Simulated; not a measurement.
A set of 12 reactions (substitution), with CCSD(T)/CBS values in kJ/mol:

```json
{"reaction": "`FC(F)(F)C1=CC(C(F)(F)F)=[O+][Al-]([Cl])([Cl])[O]1` + `[OH][Sn][Cl]` → `FC(F)(F)C1=CC(C(F)(F)F)=[O+][Sn-]([Cl])[O]1` + `[OH][Al]([Cl])[Cl]`", "ΔE": "30.4"}
{"reaction": "`SC[CH2][SnH3]` + H–F → `FCS` + `[CH3][SnH3]`", "ΔE": "42.8"}
{"reaction": "`OBOCO` + `C[SeH]` → `C[Se]CO` + `OBO`", "ΔE": "-30.8"}
{"reaction": "`CC(F)C(F)(F)CF` + HCl → `CC(F)Cl` + `FCC(F)F`", "ΔE": "37.9"}
{"reaction": "`C=CB(Cl)CO` + `OB[SiH3]` → `OCOB[SiH3]` + `C=CBCl`", "ΔE": "44.6"}
{"reaction": "`BC(F)CC` + HCl → `BC(F)Cl` + `CC`", "ΔE": "13.4"}
{"reaction": "`C=C[SiH2][SiH3]` + `OBO` → `C=COBO` + `[SiH3][SiH3]`", "ΔE": "74.6"}
{"reaction": "`[NH2][Zn][CH2]F` + `SS` → `FCSS` + `[NH2][ZnH]`", "ΔE": "-6.9"}
{"reaction": "`CCC(C)C` + HCl → `CCC(C)Cl` + CH₄", "ΔE": "-0.8"}
{"reaction": "`C[SiH2][NH][GeH3]` + `OB(Br)Br` → `COB(Br)Br` + `[SiH3][NH][GeH3]`", "ΔE": "96.1"}
{"reaction": "`FC(F)C(Cl)I` + `C[SiH2]O` → `C[SiH2]OC(F)F` + `ClCI`", "ΔE": "-5.7"}
{"reaction": "`[NH2][AlH][CH2][GeH3]` + H₂S → `S[CH2][GeH3]` + `[NH2][AlH2]`", "ΔE": "69.8"}
```

Isolated molecules relaxed with PBE0-D4/def2-TZVP; ΔE leaves out vibrations. CCSD(T)/CBS adds triple-zeta CCSD(T) − MP2 to the extrapolated MP2 energy (def2 sets, frozen cores). This one scheme is used for every species. Functionals use def2-TZVPP. B3LYP here is the variant with VWN-RPA as its local correlation; programs differ in this. Elements past krypton have def2 core potentials. For Br, Ge, I, Se, Sn outer-core shells are correlated without core-valence functions, which leaves a few kJ/mol of doubt a bond. Scalar relativity is left out up to krypton. One conformer a species, not always the lowest. Close contacts that the SMILES don't draw, and that count in the energies: Cl···B 2.15 Å in `BC(F)Cl`.

(1) Give the mean, mean absolute and largest difference (level minus CCSD(T)/CBS, kJ/mol) for: PBE-D4, r2SCAN-D4, ωB97X-V, B2PLYP, r2SCAN, PBE0, B3LYP, HF/def2-TZVPP, MP2/def2-TZVPP, CCSD/def2-TZVPP, CCSD(T)/def2-TZVPP, HF/CBS(def2), MP2/CBS(def2), CCSD/CBS(def2). (Best estimate.)

The largest T1 diagnostic in the set is 0.017, for `[OH][Sn][Cl]` (customary mark 0.02).

CCSD(T)/CBS is a level of theory with its own doubt, and the functionals carry their triple-zeta basis error, so these figures describe this set and don't rank the functionals.

Results:

(1) The calculation gave: 
| level | mean | mean absolute | largest |
| --- | --- | --- | --- |
| PBE-D4 | -7.1 | 7.5 | -23.8 |
| r2SCAN-D4 | -5.1 | 7.3 | -20.5 |
| ωB97X-V | -4.0 | 6.2 | -19.3 |
| B2PLYP | -4.9 | 6.2 | -18.2 |
| r2SCAN | -5.6 | 7.8 | -22.6 |
| PBE0 | -5.0 | 7.2 | -18.1 |
| B3LYP | -7.7 | 10.0 | -30.4 |
| HF/def2-TZVPP | -5.3 | 14.1 | -30.8 |
| MP2/def2-TZVPP | 0.3 | 2.7 | 6.7 |
| CCSD/def2-TZVPP | 0.3 | 4.2 | -7.3 |
| CCSD(T)/def2-TZVPP | -0.5 | 2.9 | -4.9 |
| HF/CBS(def2) | -5.1 | 14.4 | -30.6 |
| MP2/CBS(def2) | 0.9 | 4.8 | 11.7 |
| CCSD/CBS(def2) | 0.8 | 1.8 | 6.7 |

Wall times of runs on species here (2 to 17 atoms): PBE-D4/def2-TZVPP single point (45 runs), 0.2 to 20 s each on 2 to 11 threads, plus one NVIDIA H100 GPU for 4 of the runs; PBE0-D4/def2-TZVPP single point (45 runs), 0.15 to 21 s each on 2 to 11 threads, plus one NVIDIA H100 GPU for 4 of the runs; r2SCAN-D4/def2-TZVPP single point (45 runs), 0.45 to 22 s each on 2 to 11 threads, plus one NVIDIA H100 GPU for 4 of the runs; PBE0-D4/def2-TZVP relaxation (45 runs), 0.6 s to 2.4 min each on 2 to 11 threads, plus one NVIDIA H100 GPU for 4 of the runs; CCSD(T)/def2-TZVPP single point (43 runs), 0.25 s to 7 min each on 2 to 11 threads, plus one NVIDIA H100 GPU for 4 of the runs; PBE0-D4/def2-TZVP vibrational analysis (34 runs), 1.2 s to 3.1 min each on 2 to 11 threads, plus one NVIDIA H100 GPU for one of the runs. They ran on various AMD EPYC, Arm Neoverse and Intel Xeon processors (where recorded). Some hosts and some GPUs were shared with other jobs. The program was a development build.
